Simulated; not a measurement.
Geometry optimisation, DFT PBEsol, scalar-relativistic, plane waves, PAW.

Input file:

```yaml
accuracy: low
crystal:
  lattice:
    - [0.0, 5.43, 5.43]
    - [5.43, 0.0, 5.43]
    - [5.43, 5.43, 0.0]
  atoms:
    - { symbol: Si, position: [0.0, 0.0, 0.0] }
    - { symbol: Si, position: [0.125, 0.125, 0.125] }
    - { symbol: Si, position: [0.0, 0.0, 0.5] }
    - { symbol: Si, position: [0.125, 0.125, 0.625] }
    - { symbol: Si, position: [0.0, 0.5, 0.0] }
    - { symbol: Si, position: [0.125, 0.625, 0.125] }
    - { symbol: Si, position: [0.0, 0.5, 0.5] }
    - { symbol: Si, position: [0.125, 0.625, 0.625] }
    - { symbol: Si, position: [0.5, 0.0, 0.0] }
    - { symbol: Si, position: [0.625, 0.125, 0.125] }
    - { symbol: Si, position: [0.5, 0.0, 0.5] }
    - { symbol: Si, position: [0.625, 0.125, 0.625] }
    - { symbol: Si, position: [0.5, 0.5, 0.0] }
    - { symbol: Si, position: [0.625, 0.625, 0.125] }
    - { symbol: Si, position: [0.5, 0.5, 0.5] }
    - { symbol: Si, position: [0.625, 0.625, 0.625] }
    - { symbol: P, position: [0.8748633, 0.873202, 0.3825406], spin: 1.0 }
magnetization:
  spin_polarized: true
basis:
  ecutwfc: 420.0
kpoints:
  mp_grid: { grid: [2, 2, 2] }
hamiltonian:
  xc: pbesol
  pseudopotentials: { kind: paw, paw: { folder: soft_1 } }
scf:
  occupations: { method: fermi_dirac, width: 0.05 }
  lower_state_search: "off"
relax:
  f_tol: 0.08
  max_steps: 25
  adjacent_minimum: "off"
```

Command:

```bash
$ dft run input.yaml --threads 1 --pin off --max-ram 3072MiB --backend cpu --events-out ev --progress --plain --runs-dir out
```

Where does it end, and by what steps?

The run converged. Limits of this set-up: coarse k mesh, PAW files made for another functional, a small cell, in which the defect meets its images, a typed lattice constant that wasn't relaxed here, low accuracy level. After 2 steps the energy has fallen by 0.102 eV; Si8 moved furthest, 0.04 Å.

```tsv
step	energy less start (eV)	largest force component (eV/Å)	accepted
0	0.0000	0.630	yes
1	-0.0929	0.180	yes
2	-0.1024	0.059	yes
```

```xyz
17
Lattice="0.0000 5.4300 5.4300 5.4300 0.0000 5.4300 5.4300 5.4300 0.0000" Properties=species:S:1:pos:R:3
Si -0.008 -0.008 0.007
Si 1.356 1.356 1.395
Si 2.733 2.733 0.021
Si 4.081 4.083 1.354
Si 2.725 -0.010 2.705
Si 4.037 1.356 4.072
Si 5.413 2.729 2.699
Si 6.786 4.114 4.073
Si -0.010 2.724 2.706
Si 1.356 4.039 4.073
Si 2.728 5.414 2.701
Si 4.113 6.785 4.073
Si 2.723 2.723 5.438
Si 4.071 4.070 6.788
Si 5.418 5.418 5.442
Si 6.786 6.785 6.749
P 6.810 6.817 9.495
```

Whether the end is a true minimum wasn't checked by a vibrational analysis.

Time of the run: 57 s on 1 thread of Arm Neoverse V1, on a shared host, peak memory 0.65 GiB.
